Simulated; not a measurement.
TiCp2(SMe)2 (C₁₂H₁₆S₂Ti). Total charge 0; singlet. Geometry PBE-D4/def2-SVP, basis def2-TZVP.

```
run  HOMO (eV)  LUMO (eV)
  A      -4.53      -2.70
  B      -5.50      -1.84
  C      -6.37      -0.75
  D      -4.71      -2.64
```

Single mean-field runs in def2-TZVP are fitted with def2-universal-jkfit. Another isomer (singlet) lies 0.66 eV lower at PBE0-D4/def2-TZVP; other spin states weren't run for this one.

**Question.** The runs used BHLYP, PBE, PBE0, r2SCAN. Estimate which is which.

**Answer.** A PBE (0 % exact exchange); B PBE0 (25 % exact exchange); C BHLYP (50 % exact exchange); D r2SCAN (0 % exact exchange). Exact exchange lowers occupied and raises empty levels; among semilocal functionals meta-GGAs tend to open the gap a little, and such runs are hard to tell apart. The gap grows from 1.83 eV (PBE) to 5.63 eV (BHLYP).

Time and hardware: 4 timed runs behind this (inputs of 31 atoms) took 3.8 to 4.9 s of wall time each, on one NVIDIA H100 GPU, with 2 threads of AMD EPYC 7R13. The hosts and some GPUs were shared, and the program was a development build.
